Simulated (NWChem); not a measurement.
System: BH₅S; SMILES of its parts B.S

Here is an NWChem input.

```
start job
memory heap 200 mb stack 900 mb global 1100 mb
geometry units angstroms noautoz
  B     -0.000234    -1.459283     0.007726
  H      1.014283    -1.673492     0.620853
  H     -1.018787    -1.673096     0.614280
  H      0.003499    -1.737669    -1.160703
  S     -0.000018     0.612592     0.059784
  H      0.983973     0.957951    -0.799299
  H     -0.978295     0.958292    -0.805659
end
basis spherical
  B library def2-svp
  H library def2-svp
  S library def2-svp
end
dft
  xc xpbe96 cpbe96
  iterations 150
  mulliken
end
task dft energy
```

Excerpt of the output:

```
             Northwest Computational Chemistry Package (NWChem) 7.3.0
             --------------------------------------------------------

 CS  symmetry detected

                             Geometry "geometry" -> ""
                             -------------------------

 Output coordinates in angstroms (scale by  1.889725989 to convert to a.u.)

  No.       Tag          Charge          X              Y              Z
 ---- ---------------- ---------- -------------- -------------- --------------
    1 B                    5.0000     0.00952634    -1.43403265     0.00000000
    2 H                    1.0000     0.61651334    -1.65601687     1.01654033
    3 H                    1.0000     0.61651334    -1.65601687    -1.01654033
    4 H                    1.0000    -1.16245635    -1.69708320     0.00000000
    5 S                   16.0000     0.08872942     0.63698231     0.00000000
    6 H                    1.0000    -0.76893634     0.99378158     0.98113917
    7 H                    1.0000    -0.76893634     0.99378158    -0.98113917

 Effective nuclear repulsion energy (a.u.)      53.3566454682

      Symmetry information
      --------------------

 Group name             Cs
 Group number              2
 Group order               2
 No. of unique centers     5

  pbe96 is a nonlocal functional; adding pw91lda local functional.

                                 NWChem DFT Module
                                 -----------------

 Summary of "ao basis" -> "ao basis" (spherical)
 ------------------------------------------------------------------------------
       Tag                 Description            Shells   Functions and Types
 ---------------- ------------------------------  ------  ---------------------
 B                          def2-svp                 6       14   3s2p1d
 H                          def2-svp                 3        5   2s1p
 S                          def2-svp                 8       18   4s3p1d

      Symmetry analysis of basis
      --------------------------

        a'         37
        a"         20

            General Information
            -------------------
          SCF calculation type: DFT
          Wavefunction type:  closed shell.
          No. of atoms     :     7
          No. of electrons :    26
           Alpha electrons :    13
            Beta electrons :    13
          Charge           :     0
          Spin multiplicity:     1
          Use of symmetry is: on ; symmetry adaption is: on
          Maximum number of iterations: 150
          AO basis - number of functions:    57
                     number of shells:    29
          Convergence on energy requested:  1.00D-06
          Convergence on density requested:  1.00D-05
          Convergence on gradient requested:  5.00D-04

              XC Information
              --------------
          PerdewBurkeErnzerhof Exchange Functional  1.000
            Perdew 1991 LDA Correlation Functional  1.000 local
           PerdewBurkeErnz. Correlation Functional  1.000 non-local

             Grid Information
             ----------------
          Grid used for XC integration:  medium
          Radial quadrature: Mura-Knowles
          Angular quadrature: Lebedev.
          Tag              B.-S. Rad. Rad. Pts. Rad. Cut. Ang. Pts.
          ---              ---------- --------- --------- ---------
          B                   0.85       49           9.0       434
          H                   0.35       45          10.0       434
          S                   1.00       88           8.0       590
          Grid pruning is: on
          Number of quadrature shells:   272
          Spatial weights used:  Erf1

      Superposition of Atomic Density Guess
      -------------------------------------

 Sum of atomic energies:        -424.34770815

      Non-variational initial energy
      ------------------------------

 Total energy =    -425.092835
 1-e energy   =    -689.746546
 2-e energy   =     211.297065
 HOMO         =      -0.350450
 LUMO         =       0.084380

      Symmetry analysis of molecular orbitals - initial
      -------------------------------------------------

  Numbering of irreducible representations:

     1 a'          2 a"

  Orbital symmetries:

     1 a'          2 a'          3 a'          4 a"          5 a'
     6 a'          7 a'          8 a'          9 a"         10 a'
    11 a'         12 a"         13 a'         14 a'         15 a"
    16 a'         17 a"         18 a'         19 a'         20 a'
    21 a"         22 a'         23 a'

     ---------------------------------------------
      Total Density - Mulliken Population Analysis
     ---------------------------------------------

    Atom       Charge   Shell Charges
 -----------   ------   -------------------------------------------------------
    1 B    5     5.32   1.99  0.90  0.25  1.53  0.61  0.04
    2 H    1     1.05   0.73  0.31  0.01
    3 H    1     1.05   0.73  0.31  0.01
    4 H    1     1.05   0.74  0.30  0.01
    5 S   16    15.93   2.00  1.99  1.17  0.59  5.94  1.70  2.51  0.04
    6 H    1     0.79   0.58  0.19  0.03
    7 H    1     0.79   0.58  0.19  0.03

   convergence    iter        energy       DeltaE   RMS-Dens  Diis-err
 ---------------- ----- ----------------- --------- --------- ---------
 d= 0,ls=0.0,diis     1   -425.5956337749 -4.79D+02  1.53D-02  2.85D-01
 d= 0,ls=0.0,diis     2   -425.6120002126 -1.64D-02  9.15D-03  1.24D-01
 d= 0,ls=0.0,diis     3   -425.6335438645 -2.15D-02  2.63D-03  2.29D-02
 d= 0,ls=0.0,diis     4   -425.6374770631 -3.93D-03  6.12D-04  1.55D-03
 d= 0,ls=0.0,diis     5   -425.6377476085 -2.71D-04  1.01D-04  2.10D-05
  Resetting Diis
 d= 0,ls=0.0,diis     6   -425.6377513320 -3.72D-06  2.52D-05  1.00D-06
 d= 0,ls=0.0,diis     7   -425.6377515223 -1.90D-07  9.18D-06  5.72D-08

         Total DFT energy =     -425.637751522347
      One electron energy =     -690.913921656683
           Coulomb energy =      243.226899459487
    Exchange-Corr. energy =      -31.307374793376
 Nuclear repulsion energy =       53.356645468224

 Numeric. integr. density =       25.999996051993

                  Occupations of the irreducible representations
                  ----------------------------------------------

                     irrep           alpha         beta
                     --------     --------     --------
                     a'               10.0         10.0
                     a"                3.0          3.0

                       DFT Final Molecular Orbital Analysis
                       ------------------------------------

 Vector   11  Occ=2.000000D+00  E=-2.875768D-01  Symmetry=a'
              MO Center=  1.9D-01, -3.0D-01,  1.1D-14, r^2= 2.8D+00
   Bfn.  Coefficient  Atom+Function         Bfn.  Coefficient  Atom+Function
  ----- ------------  ---------------      ----- ------------  ---------------
    41      0.457723  5 S  py                38      0.358849  5 S  py
     5      0.220634  1 B  py                35      0.199830  5 S  py
    40      0.199493  5 S  px                15      0.167370  2 H  s
    20      0.167370  3 H  s                  2      0.147228  1 B  s
    37      0.142354  5 S  px                 4     -0.110528  1 B  px

 Vector   12  Occ=2.000000D+00  E=-2.607693D-01  Symmetry=a"
              MO Center=  3.2D-01, -1.5D+00, -1.2D-14, r^2= 1.9D+00
   Bfn.  Coefficient  Atom+Function         Bfn.  Coefficient  Atom+Function
  ----- ------------  ---------------      ----- ------------  ---------------
     6      0.400100  1 B  pz                15     -0.306100  2 H  s
    20      0.306100  3 H  s                  9     -0.172699  1 B  pz
    16     -0.150084  2 H  s                 21      0.150084  3 H  s
    48      0.087039  6 H  s                 53     -0.087039  7 H  s
    49      0.071966  6 H  s                 54     -0.071966  7 H  s

 Vector   13  Occ=2.000000D+00  E=-2.532733D-01  Symmetry=a'
              MO Center= -3.4D-01, -1.3D+00, -2.5D-16, r^2= 2.3D+00
   Bfn.  Coefficient  Atom+Function         Bfn.  Coefficient  Atom+Function
  ----- ------------  ---------------      ----- ------------  ---------------
     4      0.381058  1 B  px                25      0.359237  4 H  s
    26      0.176907  4 H  s                 15     -0.154411  2 H  s
    20     -0.154411  3 H  s                  7     -0.151120  1 B  px
    40      0.144700  5 S  px                41      0.144929  5 S  py
    33      0.135558  5 S  s                 37      0.134781  5 S  px

 Vector   14  Occ=0.000000D+00  E=-3.599566D-02  Symmetry=a"
              MO Center= -3.1D-01,  7.5D-01, -1.0D-13, r^2= 2.8D+00
   Bfn.  Coefficient  Atom+Function         Bfn.  Coefficient  Atom+Function
  ----- ------------  ---------------      ----- ------------  ---------------
    42      0.935164  5 S  pz                49     -0.775033  6 H  s
    54      0.775033  7 H  s                 39      0.333343  5 S  pz
    48     -0.309515  6 H  s                 53      0.309515  7 H  s
    36      0.188376  5 S  pz                46     -0.145247  5 S  d  1
    15     -0.066707  2 H  s                 20      0.066707  3 H  s

 Vector   15  Occ=0.000000D+00  E=-2.483437D-02  Symmetry=a'
              MO Center= -7.3D-01,  8.5D-01,  5.5D-14, r^2= 3.5D+00
   Bfn.  Coefficient  Atom+Function         Bfn.  Coefficient  Atom+Function
  ----- ------------  ---------------      ----- ------------  ---------------
    33      1.122360  5 S  s                 49     -0.924322  6 H  s
    54     -0.924322  7 H  s                 40     -0.729306  5 S  px
    32      0.327098  5 S  s                 37     -0.234914  5 S  px
    31     -0.223446  5 S  s                 41      0.213262  5 S  py
     8     -0.197760  1 B  py                48     -0.196136  6 H  s

 Vector   16  Occ=0.000000D+00  E= 3.152200D-02  Symmetry=a'
              MO Center=  1.7D-02, -8.9D-01,  1.7D-15, r^2= 3.3D+00
   Bfn.  Coefficient  Atom+Function         Bfn.  Coefficient  Atom+Function
  ----- ------------  ---------------      ----- ------------  ---------------
     8      0.799916  1 B  py                41      0.717296  5 S  py
     5     -0.562392  1 B  py                 2      0.336743  1 B  s
    33     -0.299908  5 S  s                 32     -0.226761  5 S  s
    38      0.213672  5 S  py                47     -0.138611  5 S  d  2
    40     -0.133506  5 S  px                 3      0.130066  1 B  s

     ---------------------------------------------
      Total Density - Mulliken Population Analysis
     ---------------------------------------------

    Atom       Charge   Shell Charges
 -----------   ------   -------------------------------------------------------
    1 B    5     5.30   1.99  0.79  0.25  1.63  0.60  0.03
    2 H    1     1.01   0.73  0.27  0.01
    3 H    1     1.01   0.73  0.27  0.01
    4 H    1     1.01   0.73  0.26  0.01
    5 S   16    15.90   2.00  1.98  1.30  0.51  5.92  1.84  2.27  0.07
    6 H    1     0.89   0.71  0.15  0.03
    7 H    1     0.89   0.71  0.15  0.03

     -------------------------------------------
      Total Density - Lowdin Population Analysis
     -------------------------------------------

    Atom       Charge   Shell Charges
 -----------   ------   -------------------------------------------------------
    1 B    5     5.44   1.97  0.55  0.31  1.51  1.00  0.11
    2 H    1     1.03   0.63  0.36  0.03
    3 H    1     1.03   0.63  0.36  0.03
    4 H    1     1.04   0.64  0.36  0.03
    5 S   16    15.48   2.00  1.95  0.96  0.58  5.81  1.87  2.24  0.09
    6 H    1     0.99   0.62  0.29  0.08
    7 H    1     0.99   0.62  0.29  0.08

     Multipole analysis of the density
     ---------------------------------

     L   x y z        total         alpha         beta         nuclear
     -   - - -        -----         -----         ----         -------
     0   0 0 0     -0.000000    -13.000000    -13.000000     26.000000

     1   1 0 0     -0.482115     -0.241057     -0.241057      0.000000
     1   0 1 0      1.549025      0.774513      0.774513      0.000000
     1   0 0 1     -0.000000     -0.000000     -0.000000      0.000000

     2   2 0 0    -16.960358    -14.587465    -14.587465     12.214571
     2   1 1 0     -1.362842      0.678150      0.678150     -2.719143
     2   1 0 1     -0.000000     -0.000000     -0.000000      0.000000
     2   0 2 0    -19.545562    -58.186183    -58.186183     96.826804
     2   0 1 1      0.000000      0.000000      0.000000      0.000000
     2   0 0 2    -15.784712    -15.020159    -15.020159     14.255605
```

Level: PBE/def2-SVP. All runs use the structure optimised with B3LYP/6-31G* (spherical d).
